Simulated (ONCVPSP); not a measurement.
## Building the ONCV potential for U (Z = 92) (PW91, scalar-relativistic).

ONCVPSP 4.0.1 input, shortened (lines: element, Z, core and valence counts, functional; n l f; lmax; l rc ep ncon nbas qcut; lloc lpopt rc5 dvloc0; l nproj debl; icmod fcfact rcfact), PW91, scalar-relativistic:

```
  U 92.00   13    5  -109134      upf
    1    0    2.00
    2    0    2.00
    2    1    6.00
    3    0    2.00
    3    1    6.00
    3    2   10.00
    4    0    2.00
    4    1    6.00
    4    2   10.00
    4    3   14.00
    5    0    2.00
    5    1    6.00
    5    2   10.00
    5    3    3.00
    6    0    2.00
    6    1    6.00
    6    2    1.00
    7    0    2.00
    3
    0    2.50    0.00    4    7    3.70
    1    2.70    0.00    4    8    6.10
    2    3.40    0.00    3    8    5.60
    3    2.00    0.00    4    8    7.40
    4    4    1.70    6.00
    0    2    0.80
    1    1    1.80
    2    3    1.50
    3    2    3.20
    0    0.00    0.00
```

Poles of the logarithmic derivatives, all-electron (AE) and pseudo (PS). s: poles at -1.6, 2.6 (AE) and -1.6, 2.3 (PS) Ha. p: poles at -0.6, 3.0 (AE) and -0.6, 0.9, 3.9 (PS) Ha. d: poles at 0.2, 2.3 (AE) and 0.2, 2.3 (PS) Ha. f: poles at 0.3 (AE) and 0.3 (PS) Ha. Test radii: s 2.53, p 2.74, d 3.46, f 2.03 bohr.

* Cutoffs needed: 25 Ha and 35 Ha (the cutoffs (Ha) at which the residual kinetic energy of the hardest occupied pseudo-wave falls to 1 and 0.1 mHa per electron)
* Ghost test: no bound ghost flagged; no localised positive-energy state flagged
* Configuration tests: 1 of 4 tests not solved or not reliable

Run time: the ONCVPSP run behind this needed 6.5 s on one thread (processor not recorded).
